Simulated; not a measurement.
# Reading a saddle point

A first-order saddle point of CH₅BO₂, singlet, PBE0-D4/def2-TZVP, with one imaginary mode of 1423i cm⁻¹:

```
9
angstrom
B -0.6850 -0.0552 0.2682
O -0.2930 1.4717 0.0435
O 0.0158 -0.6985 1.2628
C 0.7534 -0.7771 0.0135
H 0.3702 0.6472 -0.4905
H -1.7598 -0.3317 -0.1745
H -0.9037 1.8663 -0.5879
H 0.7430 -1.7561 -0.4607
H 1.7591 -0.3668 0.1254
```

Computed with an electronic-structure code (basis: def2-TZVPP and def2-QZVPP); correlated methods freeze the cores. Extrapolation: Hartree–Fock as exp(−7.88 √X), correlation as X^−2.97.

Q: Which contacts change along the imaginary mode, and what lies on either side? (A judgement: the text doesn't fix the answer.)

A: By the calculation: The step is CH₅BO₂ ([CH3][O][BH][OH]) → CH₃BO ([BH]1[CH2][O]1) + H₂O (still joined by a long B–O bond), with the molecules in contact on both sides. Shortening one way: B1–C4, O2–H5; lengthening the same way: B1–O2, C4–H5.
```json
{"pair": "B1–C4", "one side (Å)": "2.40", "saddle (Å)": "1.63", "other side (Å)": "1.53"}
{"pair": "O2–H5", "one side (Å)": "2.74", "saddle (Å)": "1.19", "other side (Å)": "0.97"}
{"pair": "B1–O2", "one side (Å)": "1.36", "saddle (Å)": "1.59", "other side (Å)": "1.72"}
{"pair": "C4–H5", "one side (Å)": "1.09", "saddle (Å)": "1.56", "other side (Å)": "2.72"}
```

Q: Which side is lower, and how far does the saddle lie above each? (An estimate is asked for; the value comes from the calculation.)

A: The calculation gives: The side with B1–O2, C4–H5 short is lower by 275.8 kJ/mol; the saddle lies 361.9 kJ/mol above it and 86.1 kJ/mol above the other (CCSD(T) at an estimated basis limit (MP2 extrapolated from triple and quadruple zeta, plus CCSD(T) − MP2 in triple zeta); electronic energies).

The T1 diagnostic stays at or below 0.014.

Labels in which every atom is bracketed show which atoms are joined, not bond orders.

For scale, one of the runs: CCSD(T)/def2-TZVPP, 194 basis functions, launched by `dft run in.yaml --threads 2 --pin off --events-out ev --progress --plain --max-ram 4352MiB`. The run took 45 s on 2 CPU threads of an Intel Xeon Platinum 8259CL (shared host), with 2.4 GiB of host memory at its peak.
